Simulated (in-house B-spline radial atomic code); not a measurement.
Binding energies in Ra2+

NIST's tabulated ground configuration is [Xe] 4f14 5d10 6s2 6p6; each binding energy is the energy of the ion with one electron taken from that subshell, relaxed, less that of the parent. All numbers are computed (Dirac-Kohn-Sham B3LYP, spherical fractional occupations; Fermi nucleus of rms radius 5.7211 fm) with a radial B-spline atomic code at the basis-set limit, not measured. Energies include first-order Breit, QED and recoil terms. Caution: exact exchange at fractional occupations of open shells leaves self-interaction of up to several eV.

```
subshell  X-ray name  binding energy (eV)   -ε (eV)  relaxation (eV)
      1s           K               104148  104062.5           -645.7
      2s          L1              19187.6   19152.6           -118.4
   2p1/2          L2              18522.5   18448.0           -155.6
   2p3/2          L3              15457.1   15371.8           -132.9
      3s          M1               4792.7    4775.3            -35.0
   3p1/2          M2               4474.4    4453.0            -38.0
   3p3/2          M3               3778.4    3751.3            -36.4
   3d3/2          M4               3266.7    3228.9            -44.0
   3d5/2          M5                 3123    3083.6            -43.5
      4s          N1               1201.6    1189.1            -16.6
   4p1/2          N2               1058.2    1045.3            -16.6
   4p3/2          N3                881.2     866.2            -16.8
   4d3/2          N4                649.4     633.4            -16.8
   4d5/2          N5                616.7     600.0            -17.0
   4f5/2          N6                312.6     295.0            -17.3
   4f7/2          N7                304.7     286.7            -17.4
      5s          O1                268.3     259.8             -9.3
   5p1/2          O2                214.1     205.8             -9.0
   5p3/2          O3                175.2     166.4             -9.0
   5d3/2          O4                95.29     87.13            -8.15
   5d5/2          O5                89.79     81.51            -8.19
      6s          P1                54.25     49.00            -5.38
   6p1/2          P2                   39     34.17            -4.91
   6p3/2          P3                32.98     28.22            -4.77
```

Relaxation = -ε minus the binding energy without Breit, QED and recoil terms. With a density functional, K lines can miss by some tenths of a per cent, more in light atoms. For a density functional the relaxation so defined is negative, because -ε of a Kohn-Sham level is smaller than the binding energy.

Emission lines follow as differences of binding energies, with λ = 12398.42 eV·Å / E:

```csv
line,holes,energy (eV),wavelength (Å)
K-L3,1s → 2p3/2,88690.5,0.13979
K-L2,1s → 2p1/2,85625.1,0.1448
K-M3,1s → 3p3/2,100369.2,0.12353
L3-M5,2p3/2 → 3d5/2,12334.1,1.0052
L2-M4,2p1/2 → 3d3/2,15255.8,0.8127
L1-M3,2s → 3p3/2,15409.2,0.80461
L3-M1,2p3/2 → 3s,10664.4,1.1626
L2-N4,2p1/2 → 4d3/2,17873.1,0.69369
M5-N7,3d5/2 → 4f7/2,2818.3,4.3993
M4-N6,3d3/2 → 4f5/2,2954.1,4.197
```

What screening constant σ does Moseley's law, E = (3/4)·13.6057 eV·(Z - σ)², need for K-L3?

σ = -5.23.

Moseley's non-relativistic formula needs a falling, then negative, screening constant for heavy elements, because relativity binds the 1s electron more strongly than the formula allows.

What does it cost to remove both a 4d3/2 and a 5s electron?

943.12 eV, which is 25.44 eV more than the two single binding energies together.

What does it cost to remove both a 3s and a 6s electron?

4861.6 eV, which is 14.68 eV more than the two single binding energies together.

What does it cost to remove both a 5p1/2 and a 6s electron?

282.68 eV, which is 14.32 eV more than the two single binding energies together.

Run times: 38 timed runs behind this took 1.2 to 1.8 s of wall time each (median 1.3 s), on one thread (processor not recorded).
